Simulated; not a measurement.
`[F][GaH][ZnH]` → F• + Ga• + 2 H• + Zn (atom)  (atomization)

Isolated molecules relaxed with PBE0-D4/def2-TZVP; ΔE leaves out vibrations. CCSD(T)/CBS adds triple-zeta CCSD(T) − MP2 to the extrapolated MP2 energy (def2 sets, frozen cores). This one scheme is used for every species, atoms too. Functionals use def2-TZVPP. B3LYP here is the variant with VWN-RPA as its local correlation; programs differ in this. HSE06 is defined as in plane-wave codes. No spin–orbit coupling; open shells (•) take unrestricted orbitals. Spin–orbit coupling would lower the free atoms: a little for F; clearly for Ga. For Ga outer-core shells are correlated without core-valence functions, so the limit isn't a true one: a few kJ/mol of doubt a bond, and 10 to 20 or more in all where bonds break to atoms. Scalar relativity is left out up to krypton.

```csv
level,ΔE (kJ/mol),difference from CCSD(T)/CBS
LDA (SPW92),1228.0,164.2
revPBE-D4,1022.2,-41.6
BLYP-D4,1025.2,-38.6
B97M-V,1066.5,2.7
PBE0-D4,1039.8,-24.0
B3LYP-D4,1031.2,-32.6
r2SCANh-D4,1068.0,4.2
r2SCAN0-D4,1052.1,-11.7
HSE06-D4,1039.8,-24.0
BHLYP-D4,1007.5,-56.3
CAM-B3LYP-D4,1060.6,-3.2
ωB97X-V,1080.2,16.4
ωB97M-V,1056.1,-7.7
B2PLYP,1037.8,-26.0
PBE-QIDH,1057.1,-6.7
PBE,1049.2,-14.6
revPBE,1003.7,-60.1
r2SCAN,1078.1,14.3
PBE0,1033.4,-30.4
B3LYP,1018.8,-45.0
r2SCANh,1066.2,2.4
r2SCAN0,1050.0,-13.8
HSE06,1033.7,-30.1
BHLYP,995.9,-67.9
LC-ωPBE,1093.1,29.3
HF/def2-SVP,757.0,-306.8
MP2/def2-SVP,1030.5,-33.3
CCSD/def2-SVP,985.4,-78.4
CCSD(T)/def2-SVP,994.8,-69.0
HF/def2-TZVPP,751.7,-312.1
MP2/def2-TZVPP,1073.2,9.4
SCS-MP2/def2-TZVPP,1055.2,-8.6
CCSD/def2-TZVPP,1027.7,-36.1
CCSD(T)/def2-TZVPP,1043.8,-20.0
HF/def2-QZVPP,756.9,-306.9
MP2/def2-QZVPP,1086.5,22.7
SCS-MP2/def2-QZVPP,1071.4,7.6
HF/CBS(def2),757.7,-306.1
MP2/CBS(def2),1093.2,29.4
CCSD/CBS(def2),1047.7,-16.1
CCSD(T)/CBS,1063.8,0
```

Largest T1 diagnostic among the species: 0.017.

From r2SCAN to r2SCAN0 (25 % exact exchange), in def2-TZVPP and without D4, ΔE moves by −28.1 kJ/mol: exact exchange takes away binding that semilocal exchange gives to molecules. The D4 term adds +12.4 kJ/mol with B3LYP and +6.4 kJ/mol with PBE0; it sums over pairs of atoms, weighted by their polarisabilities, and B3LYP, whose exchange is more repulsive, gets the larger term.

For atomizations the MP2-based limit and the directly extrapolated one differ by several kJ/mol either way, and by 10 to 25 for some Ge, Se and Sn compounds, so smaller differences from it don't rank the levels.

Wall times of runs on species here (5 atoms): revPBE-D4/def2-TZVPP single point, 1.6 s; LC-wPBE/def2-TZVPP single point, 2.1 s; CAM-B3LYP-D4/def2-TZVPP single point, 3.2 s; r2SCANh-D4/def2-TZVPP single point, 4.7 s; B97M-V/def2-TZVPP single point, 8 s; PBE0-D4/def2-TZVP vibrational analysis, 61 s. They ran on 2 threads of Arm Neoverse V2. The hosts were shared with other jobs. The program was a development build.
